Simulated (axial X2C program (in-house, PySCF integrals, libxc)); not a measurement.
# How the levels of DsH⁺ (d8 s0 orbitals) move with the bond length

Calculated with an in-house all-electron X2C program for linear molecules (integrals from PySCF): two-component X2C with atomic mean-field Coulomb and Gaunt terms, basis Ds dyall-v3z, H dyall-v3z (cores contracted in-house). Orbitals come from Hartree–Fock averaged over the configuration Ds d8 s0; CI then distributes these electrons over the d, s shells of Ds.

At R = 1.569 Å:

| Ω | energy (cm⁻¹) | g∥ | configuration |
| --- | --- | --- | --- |
| 4 | 0 | 9.78 | 100% d8 |
| 0 | 503 | 0.00 | 100% d8 |
| 1 | 2873 | 2.64 | 100% d8 |
| 3 | 4370 | 7.43 | 100% d8 |
| 2 | 5716 | 4.86 | 100% d8 |
| 0 | 7233 | 0.00 | 100% d8 |
| 1 | 7994 | 1.96 | 100% d8 |
| 3 | 15210 | 6.55 | 100% d8 |
| 2 | 15892 | 4.51 | 100% d8 |
| 1 | 17771 | 2.87 | 100% d8 |
| 2 | 19397 | 4.83 | 100% d8 |
| 0 | 19548 | 0.00 | 100% d8 |
| 2 | 22954 | 3.93 | 100% d8 |
| 1 | 23463 | 2.32 | 100% d8 |

g∥ is the magnitude of 2⟨Lz + ge Sz⟩ for the +Ω component. The lowest 14 levels at most are listed.

At R = 1.632 Å:

```json
{"Ω": "4", "energy (cm⁻¹)": "0", "g∥": "9.79", "configuration": "100% d8"}
{"Ω": "0", "energy (cm⁻¹)": "656", "g∥": "0.00", "configuration": "100% d8"}
{"Ω": "1", "energy (cm⁻¹)": "2944", "g∥": "2.64", "configuration": "100% d8"}
{"Ω": "3", "energy (cm⁻¹)": "4307", "g∥": "7.43", "configuration": "100% d8"}
{"Ω": "2", "energy (cm⁻¹)": "5604", "g∥": "4.86", "configuration": "100% d8"}
{"Ω": "0", "energy (cm⁻¹)": "7109", "g∥": "0.00", "configuration": "100% d8"}
{"Ω": "1", "energy (cm⁻¹)": "7813", "g∥": "1.97", "configuration": "100% d8"}
{"Ω": "3", "energy (cm⁻¹)": "15313", "g∥": "6.55", "configuration": "100% d8"}
{"Ω": "2", "energy (cm⁻¹)": "15858", "g∥": "4.49", "configuration": "100% d8"}
{"Ω": "1", "energy (cm⁻¹)": "17868", "g∥": "2.85", "configuration": "100% d8"}
{"Ω": "2", "energy (cm⁻¹)": "19343", "g∥": "4.88", "configuration": "100% d8"}
{"Ω": "0", "energy (cm⁻¹)": "19500", "g∥": "0.00", "configuration": "100% d8"}
{"Ω": "2", "energy (cm⁻¹)": "23013", "g∥": "3.90", "configuration": "100% d8"}
{"Ω": "1", "energy (cm⁻¹)": "23495", "g∥": "2.34", "configuration": "100% d8"}
```

The lowest level lies 400 cm⁻¹ above the lowest at the first distance.

Q: How does the gap from the lowest to the fifth level change between the two distances?

A: From 5716 to 5604 cm⁻¹, a factor of 0.98.

Dynamic correlation is missing, so gaps between terms are too wide and other configurations may lie lower; the lowest level listed is that of this model, not necessarily the ground state. For d shells the ligand-field splittings (σ, π, δ) and their order can be off by a thousand cm⁻¹ or more. At most 4 roots were kept for each Ω > 0 (twice that for Ω = 0) within 3.2 eV of the lowest, so higher up levels can be missing between those listed; levels with Ω > 0 are doubly degenerate and listed once, Ω = 0 levels singly. Some active spinors are only partly of the character that their shell is named for, so the shell names and counts are nominal. States that fill the shells left empty in the average are placed too high.

Time and hardware: two timed runs behind this (inputs of 2 atoms) needed 1.3 s of wall time each, on one thread of Arm Neoverse V1. The hosts were shared, so the times are rough.
